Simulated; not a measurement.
Values are calculated unless marked as measured or tabulated.
Kinetic energies: the exact non-interacting value of the Kohn-Sham orbitals and orbital-free approximations, as 100 (|E| - |E exact|)/|E exact|, negative where the magnitude is too small. Species: Ac2+ [Rn] 7s1; Eu [Xe] 4f7 6s2; Ac10+ [Xe] 4f14 5d10 6s1; Rb [Kr] 5s1; Li [He] 2s1. Level of theory: non-relativistic Kohn-Sham, PBE, spin-polarised, spherical densities, point nucleus (a radial shooting solver on a logarithmic mesh with Libxc functionals). Every spin shell is full or empty, so the densities are truly spherical. Functionals are evaluated on that one density, not self-consistently.

functional          Ac2+       Eu    Ac10+       Rb       Li
exact (hartree)  23720.5  10423.3  23698.7  2938.12  7.41580
Thomas-Fermi       -4.45    -5.02    -4.44    -5.81   -10.26
von Weizsacker    -65.85   -61.51   -65.80   -54.08    -2.71
TF + vW           +29.71   +33.48   +29.76   +40.11   +87.03
TF + vW/9          -0.65    -0.74    -0.64    -0.71    +0.55
TF + vW/5          +2.39    +2.68    +2.40    +3.37    +9.20
LC94               +0.04    -0.01    +0.05    +0.05    +0.33
APBEK              +0.06    +0.03    +0.07    +0.13    +0.28
revAPBEK           +0.19    +0.19    +0.20    +0.34    +1.14
Perdew 92          -0.64    -0.73    -0.64    -0.70    +0.57
Thakkar            -0.79    -0.73    -0.79    -0.48    +0.59
Pearson            -0.79    -0.93    -0.79    -1.04    -4.09
LKT               +15.30   +17.47   +15.34   +21.55   +57.62
Ernzerhof          -0.45    -0.50    -0.44    -0.37    +3.36

Cost: 5 timed runs behind this needed 0.17 to 0.45 s of wall time each (median 0.38 s), on one thread (processor not recorded).
